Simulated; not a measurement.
InH2(NCS) (CH2InNS). The state is a singlet with charge 0. Geometry r2SCAN-D4/def2-SVP.

Cartesian coordinates in Å:
```
In -0.208 1.410 0.464
H -1.564 2.088 -0.315
H 0.975 1.865 1.602
N 0.086 -0.544 -0.151
C 0.247 -1.666 -0.543
S 0.464 -3.153 -1.057
```

In the def2 sets In takes a core potential; there is no spin–orbit coupling. LC-ωPBE has ω = 0.4 bohr⁻¹.

(1) Estimate the orbital energies around the gap (eV) with HF/def2-TZVP, PBE-D4/def2-SVP, PBE-D4/def2-TZVP, r2SCAN-D4/def2-TZVP, LC-ωPBE/def2-TZVP.

## Answers

(1) 
| orbital | HF/def2-TZVP | PBE-D4/def2-SVP | PBE-D4/def2-TZVP | r2SCAN-D4/def2-TZVP | LC-ωPBE/def2-TZVP |
| --- | --- | --- | --- | --- | --- |
| HOMO−5 | -14.50 | -9.26 | -9.34 | -9.73 | -14.07 |
| HOMO−4 | -14.39 | -9.24 | -9.33 | -9.69 | -14.00 |
| HOMO−3 | -14.14 | -9.22 | -9.30 | -9.66 | -13.63 |
| HOMO−2 | -12.35 | -8.03 | -8.12 | -8.45 | -12.19 |
| HOMO−1 | -9.28 | -5.73 | -5.85 | -6.07 | -9.34 |
| HOMO | -9.20 | -5.54 | -5.68 | -5.90 | -9.23 |
| LUMO | 0.03 | -2.98 | -3.06 | -2.80 | -0.51 |
| LUMO+1 | 1.58 | -1.31 | -1.54 | -1.23 | 1.38 |
| LUMO+2 | 2.45 | -0.38 | -0.65 | -0.29 | 1.70 |
| LUMO+3 | 2.57 | -0.22 | -0.52 | -0.12 | 2.38 |
| LUMO+4 | 3.30 | 0.11 | -0.24 | 0.04 | 2.62 |
| LUMO+5 | 4.20 | 2.05 | 0.93 | 2.14 | 2.69 |

Time and hardware: 5 timed runs behind this (inputs of 6 atoms) took 0.55 to 2.5 s of wall time each (median 1.4 s), on 4 threads of Arm Neoverse V2. Among them: PBE-D4/def2-SVP single point, 0.55 s; r2SCAN-D4/def2-TZVP single point, 2.5 s. The times give a sense of scale, and aren't a controlled comparison. The hosts were shared with other jobs. The program was a development build.
